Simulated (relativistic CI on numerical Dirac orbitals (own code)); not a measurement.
# Calculated levels, Ra LXVIII

Calculated at this level of theory: Dirac-Coulomb-Breit CI, separate exchange-only KLI orbitals for each configuration, model QED (radiative potential, 1s self-energy scaled to tabulated hydrogen-like ionisation energies), unscaled Slater integrals (own radial code, finite nucleus).

Configurations in the expansion (outside the closed core [Ne]): 3s2 3p6 3d3, 3s2 3p5 3d4, 3s 3p6 3d4, 3s2 3p6 3d2 4s, 3s2 3p6 3d2 4p, 3s2 3p6 3d2 4d, 3s2 3p5 3d3 4s, 3s2 3p6 3d2 4f, 3s2 3p5 3d3 4p, 3s 3p6 3d3 4s, 3s2 3p6 3d 4s 4p, 3p6 3d5, 3p5 3d6, 3p5 3d5 4s, 3s2 3p6 3d 4s2, 3s2 3p6 4s2 4p, 3s2 3p6 4s2 4d, 3p6 3d4 4s, 3p5 3d4 4s2. Double excitations out of closed p, d and f shells are left out; levels of such configurations are missing from the list, as are those of other unlisted configurations, and high levels can miss mixing partners. These lack a partner that the ground configuration has and come out too high: 3s2 3p5 3d3 4p.

The lowest level is 3s2 3p6 3d3 2D_3/2, with 42 % of that term; Hund's rules for 3s2 3p6 3d3 give 4F with J = 3/2, of which the calculation keeps J, while another term leads.

```
No.  Configuration  Term     J  E (10³ cm⁻¹)    %  Lifetime (s)
  1    3s2 3p6 3d3    2D   3/2           0.0   42              
  2    3s2 3p6 3d3    4F   5/2        1257.9   79      2.34e-08
  3    3s2 3p6 3d3    4P   3/2        1320.4   38      2.98e-08
  4    3s2 3p6 3d3    2H   9/2        1349.4   49              
  5    3s2 3p6 3d3    2G   7/2        1360.6   51      4.41e-05
  6    3s2 3p6 3d3    4P   1/2        1376.9   56      8.11e-08
  7    3s2 3p6 3d3    2D   5/2        1633.7   51      3.57e-07
  8    3s2 3p6 3d3    4F   7/2        2601.4   72      1.40e-08
  9    3s2 3p6 3d3    4F   9/2        2648.8   48      2.34e-08
 10    3s2 3p6 3d3    4P   3/2        2711.2   40      1.26e-08
 11    3s2 3p6 3d3    2H  11/2        2739.4  100      6.27e-08
 12    3s2 3p6 3d3    2P   1/2        2741.7   56      1.88e-08
 13    3s2 3p6 3d3    4P   5/2        2747.1   44      2.23e-08
 14    3s2 3p6 3d3    2F   7/2        2842.6   75      4.88e-08
 15    3s2 3p6 3d3    2F   5/2        2852.6   47      3.64e-08
 16    3p5 3d4(3P)   4D°   3/2        2927.2   20      4.59e-11
 17    3s2 3p6 3d3    2D   3/2        3074.5   84      2.90e-08
 18    3s2 3p6 3d3    2G   9/2        3999.1   47      1.24e-08
 19    3p5 3d4(3P)   4D°   5/2        4119.3   29      4.01e-11
 20    3s2 3p6 3d3    2P   3/2        4148.0   45      1.20e-08
 21    3p5 3d4(5D)   4P°   1/2        4199.5   27      2.00e-11
 22    3p5 3d4(3P)   2D°   3/2        4209.1   25      5.93e-11
 23    3p5 3d4(3F)   4F°   9/2        4222.4   27      5.08e-11
 24    3p5 3d4(1D)   2F°   7/2        4228.0   26      4.00e-11
 25    3s2 3p6 3d3    2D   5/2        4252.8   57      1.08e-08
 26    3p5 3d4(1G)   2H°  11/2        4255.6   30      8.12e-11
 27    3s2 3p5 3d4   2F°   7/2        4291.8   20      3.31e-11
 28    3s2 3p5 3d4   2D°   5/2        4351.2   23      2.75e-11
 29    3p5 3d4(3F)   4D°   3/2        4395.8   22      2.91e-11
 30    3p5 3d4(3F)   4D°   5/2        4426.4   24      5.80e-11
 31    3p5 3d4(3F)   2G°   9/2        4432.0   32      9.94e-11
 32    3p5 3d4(3D)   2F°   7/2        4473.5   24      6.18e-11
 33    3p5 3d4(5D)   4D°   1/2        4647.5   41      4.18e-13
 34    3p5 3d4(1G)   2F°   5/2        4698.0   40      3.49e-13
 35    3p5 3d4(1F)   2D°   3/2        4772.4   39      3.03e-13
 36    3p5 3d4(5D)   6D°   7/2        5419.0   30      2.07e-11
 37    3p5 3d4(5D)   6D°   9/2        5425.1   28      5.28e-11
 38    3p5 3d4(5D)   4P°   1/2        5482.3   31      4.80e-11
 39    3p5 3d4(3F)   4G°  11/2        5482.4   31      5.34e-11
 40    3p5 3d4(5D)   4F°   3/2        5486.4   23      1.43e-11
 41    3p5 3d4(5D)   6P°   5/2        5514.8   23      3.94e-11
 42    3p5 3d4(3H)   4I°  13/2        5523.3   46      5.32e-11
 43    3p5 3d4(1I)   2K°  15/2        5547.3   55      3.14e-04
 44    3s2 3p5 3d4   4F°   7/2        5552.2   22      1.32e-11
 45    3p5 3d4(3G)   4G°  11/2        5555.1   31      9.25e-11
```

Energies count from the lowest computed level; ° marks odd parity; lifetimes are radiative, by E1, M1, E2, M2, E3 decay to levels of this space only; some are left blank where a channel outside the calculation adds to the decay or the decay crosses a small, uncertain gap. Percentages are summed over parent terms; the parents shown are those of the largest component, closed shells are left out there.

The mean weight of the leading LS term, summed over parents, in these 45 levels is 41 %, and that of the leading jj configuration (from the same eigenvectors) 99 %, so jj coupling describes them better and the LS labels are nominal.

At this charge energies of transitions that change n are usually good to better than 1 %, and those within a shell (Δn = 0) to a few per cent.

LS names give the leading component of a level, which can be under half, so a name can repeat, a term be missing and a line seem to break the LS rules.

Time and hardware: the run behind this took 1.3 s on one thread of Arm Neoverse V2. The host was shared with other jobs.
